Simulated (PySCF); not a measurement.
C₆H₁₀FOP.
SMILES with atom numbers: `[CH3:1][CH2:2][P@@:3]1(=[O:4])[CH2:5][CH:6]=[C:7]([F:8])[CH2:9]1`

Geometry (GFN2-xTB, Å), atoms numbered from 1 in this order:
```xyz
19
C6H10FOP angstrom
C      2.5908    0.4045    0.1475
C      1.4279   -0.4295    0.6648
P      0.0748   -0.4100   -0.5828
O      0.5000   -0.7536   -1.9426
C     -1.3168   -1.4121    0.1224
C     -2.2103   -0.4029    0.7655
C     -1.9357    0.8631    0.4999
F     -2.6574    1.8851    1.0021
C     -0.7903    1.2164   -0.3866
H      3.4527    0.3244    0.8070
H      2.8725    0.0556   -0.8442
H      2.3124    1.4541    0.0693
H      1.7320   -1.4737    0.7775
H      1.0623   -0.0663    1.6257
H     -1.8199   -1.9281   -0.7004
H     -0.9733   -2.1691    0.8303
H     -3.0335   -0.7093    1.3896
H     -1.1306    1.5640   -1.3657
H     -0.1675    1.9966    0.0545
```

Definitions: NICS(0) = −σiso at the ring centroid; NICS(1) = −σiso and NICS(1)zz = −σzz at ±1 Å along the ring normal z. Level: GIAO PBE0/pcSseg-1 (PySCF, non-relativistic, gas phase) on the GFN2-xTB geometry, one conformer.

Ring bond lengths (Å), with Mayer bond orders in brackets: P3–C5 1.854 (0.90), C5–C6 1.493 (1.00), C6–C7 1.322 (1.84), C7–C9 1.491 (1.05), C9–P3 1.853 (0.87).

Give the NICS values of each ring in ppm.

```csv
ring,type,NICS(0),"NICS(1), two faces","NICS(1)zz, two faces",rms pucker (Å),"centre to ring atoms, mean (Å)"
P3–C5–C6–C7–C9,"5-membered ring with P; formal bonds 1 double, 4 single",-4.7,-1.6 / -4.5,0.8 / -2.5,0.08,1.35
```

What can be read from them?

- P3–C5–C6–C7–C9: mean NICS(1)zz -0.8 ppm, near zero. P3, C5, C9 have four or more neighbours, and the NICS criterion for π rings isn't applied. The two faces differ by 3.3 ppm, so no symmetry operation interchanges them.

What are the shieldings of the ring atoms and their hydrogens in the same run (means over atoms taken as equivalent)?

| atoms | environment | σ isotropic (ppm) |
| --- | --- | --- |
| P3 | phosphoryl phosphorus | 284.6 |
| C5 | sp3 carbon bound to phosphorus | 151.1 |
| C6 | alkene CH carbon | 79.5 |
| C7 | vinylic C–F carbon | 19.3 |
| C9 | sp3 carbon bound to phosphorus | 154.3 |
| H15 | methylene hydrogen | 28.91 |
| H16 | methylene hydrogen | 29.39 |
| H17 | vinylic hydrogen | 26.44 |
| H18 | methylene hydrogen | 29.00 |
| H19 | methylene hydrogen | 29.26 |

On Arm Neoverse V1, one thread, no GPU, shared host, this took 39 s of wall time. This is the whole shielding run at PBE0/pcSseg-1, SCF included.
